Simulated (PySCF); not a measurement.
**Structure from NMR data**

An unknown has the formula C4H5FO3Si. Its calculated NMR data are:

¹H NMR (400 MHz, computed): δ 7.36 (m, 1H), 5.93 (s, 2H), 5.46 (m, 2H).

¹³C{¹H} NMR (computed): δ 172.5 (CH), 166.1 (C), 107.8 (C), 93.4 (CH2).

Computed data (PySCF 2.14.0 with density-fitted response routines): geometry from GFN2-xTB, σ from GIAO-PBE0/pcSseg-1. No relativistic terms, rapidly exchanging positions averaged, one computed conformer, no solvent model.

Referencing at the same level of theory: TMS for ¹H (σref 31.72), ¹³C (σref 186.93).

Question: Choose the structure that fits.
A. O=CC1=C(O[SiH2]O)[C@@H]1F
B. C=CC(=O)[Si@H](F)OC=O
C. O=C1OCOC=C1[SiH2]F
D. O=C1OCC=C1O[SiH2]F

Answer: C. 

1. Rings plus π bonds: 3 (1 ring in the answer).
2. 4 carbon signals for 4 carbons: no two carbons are equivalent.
3. Carbon types of the structure: 2 × C, 1 × CH, 1 × CH2, leaving 2 H on heteroatoms.
4. δC 172.5: alkene carbon bearing oxygen; an sp2 carbon further deshielded by the attached heteroatom.
5. δC 166.1: ester carbonyl carbon; it is a carbonyl in resonance with an O or N lone pair, the region of acids, esters and amides.
6. δC 107.8: β carbon of an enol-ether or enamine type C=C; the O or N lone pair pushes π density onto this β carbon and shields it.
7. δC 93.4: sp3 carbon bearing two oxygens; 2 electronegative neighbours deshield it.
8. δH 7.36: hydrogen on an alkene carbon bearing oxygen; a vinylic proton, deshielded by the sp2 carbon and the C=C anisotropy.

The others: O=C1OCC=C1O[SiH2]F has carbons computed at 179.8, 150.9, 121.3, 72.7; O=CC1=C(O[SiH2]O)[C@@H]1F would give 4 signals for carbon-bound and other non-exchanging H, not 3; C=CC(=O)[Si@H](F)OC=O would give 5 signals for carbon-bound and other non-exchanging H, not 3.

Splittings by ¹⁹F in the carbon and heteronuclear signals aren't shown, as no couplings were computed. Shifts are as computed. Against solution values, carbons near 30 ppm lie about +3 ppm off and those near 130 ppm about +5 ppm. Of 1211 compounds with measured shifts, 218 miss one by over three times the rms of a fit or turn the order of signals round; such compounds aren't used in these exercises. Multiplicities follow the n + 1 count of equivalent neighbours, as no J values were calculated; m marks all less simple cases, F and P coupling included.

Time and hardware: 4 timed runs behind this (PBE0/pcSseg-1 NMR shielding; inputs of 14 atoms) took 30 to 53 s of wall time each, on one thread of various Arm Neoverse processors. The hosts were shared with other jobs, which can slow a run.
